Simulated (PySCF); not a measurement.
All of these have the formula C4H9O2P. Level of theory: TDDFT CAM-B3LYP/def2-SVPD, vertical, gas phase, core orbitals frozen in the response in PySCF. Geometries: GFN2-xTB; one conformer of each isolated species. Triplets are in the Tamm–Dancoff approximation.

Question: Rank by computed lowest singlet excitation energy, highest first.
A. `O=[PH]1CCOCC1`
B. `CO/C=P\COC`
C. `CC(=C)[P@@](O)(C)=O`
D. `C[P@](CC=C)(=O)O`

Answer: A (7.26 eV), D (6.87 eV), C (6.48 eV), B (4.44 eV).

| SMILES | S1 (eV) | gap (eV) | HOMO (eV) | LUMO (eV) | α (au) | first f ≥ 0.01 (nm) | S1 mainly |
| --- | --- | --- | --- | --- | --- | --- | --- |
| O=[PH]1CCOCC1 | 7.26 | 10.24 | -9.12 | 1.12 | 73.5 | 169 | H→L (72%) |
| C=CC[P@@](C)(=O)O | 6.87 | 9.74 | -8.88 | 0.86 | 77.5 | 180 | H→L (94%) |
| C=C(C)[P@@](C)(=O)O | 6.48 | 9.94 | -9.34 | 0.61 | 77.1 | 174 | H-1→L (71%) |
| CO/C=P\COC | 4.44 | 7.56 | -7.65 | -0.09 | 90.2 | 250 | H-1→L (93%) |

H and L stand for HOMO and LUMO.

- `O=[PH]1CCOCC1`: Löwdin shares by element: HOMO oxygen 54%, phosphorus 8%, carbon 7% or more (atoms not listed hold the other 32%); LUMO carbon 21% or more, phosphorus 9%, oxygen 8% or more (atoms not listed hold the other 62%).
- `C=CC[P@@](C)(=O)O`: Löwdin shares by element: HOMO carbon 55% or more, oxygen 18% or more (atoms not listed hold the other 27%); LUMO carbon 63% or more, hydrogen 7% or more (atoms not listed hold the other 30%).
- `C=C(C)[P@@](C)(=O)O`: Löwdin shares by element: HOMO carbon 58% or more, oxygen 22% or more (atoms not listed hold the other 20%); LUMO carbon 61% or more, phosphorus 7%, hydrogen 7% or more (atoms not listed hold the other 24%).
- `CO/C=P\COC`: Löwdin shares by element: HOMO phosphorus 38%, carbon 26% or more, oxygen 20% or more (atoms not listed hold the other 16%); LUMO carbon 38% or more, phosphorus 34%, oxygen 10% or more (atoms not listed hold the other 17%).

Run times: 4 timed runs behind this (TDDFT CAM-B3LYP/def2-SVPD; inputs of 16 atoms) took 2.1 to 2.8 min of wall time each, on one thread (processor not recorded).
